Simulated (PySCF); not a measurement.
# Dipole response of Rn²⁺ (radon, charge +2)

[Xe] 4f14 5d10 6s2 6p4, high-spin 3P determinant. Computed with PySCF 2.14 in ANO-RCC-VTZP (8s7p5d3f2g, 93 functions), with scalar relativity by spin-free X2C-1e. Coupled (time-dependent) response in atomic units; α is the mean over directions. The basis has no added diffuse functions, which lowers α and C₆.

```json
{"method": "TPSSh", "mean α (bohr³)": "14.00", "α xx, yy, zz": "13.70, 14.58, 13.70", "C₆ (like pair)": "123.8", "S(−4)": "24.37"}
```

S(−4) is the Cauchy moment in α(ω) = α(0) + S(−4) ω² + …

Spin-orbit coupling is absent.

α(iu) at TPSSh:

| u (hartree) | α(iu) (bohr³) |
| --- | --- |
| 0 | 14.00 |
| 0.0500 | 13.93 |
| 0.100 | 13.76 |
| 0.200 | 13.09 |
| 0.300 | 12.13 |
| 0.500 | 9.910 |
| 0.750 | 7.458 |
| 1.00 | 5.690 |
| 1.50 | 3.623 |
| 2.00 | 2.550 |
| 3.00 | 1.499 |
| 5.00 | 0.7126 |

A single London oscillator, α(iu) = α/(1 + u²/ω²), gives C₆ = (3/4) ω α². Matching the computed C₆ needs ω = 4 × 123.8 / (3 × 14.00²) = 0.842 hartree.

For an ion, C₆ is the dispersion term alone; charge-induced terms of lower order in 1/R come first.

The components differ because the open shell of this determinant is not spherical; for a pure term their mean is the scalar polarisability.

Spin-orbit coupling is strong in this species (close to jj coupling), so the high-spin LS determinant is a model state, not a physical level.
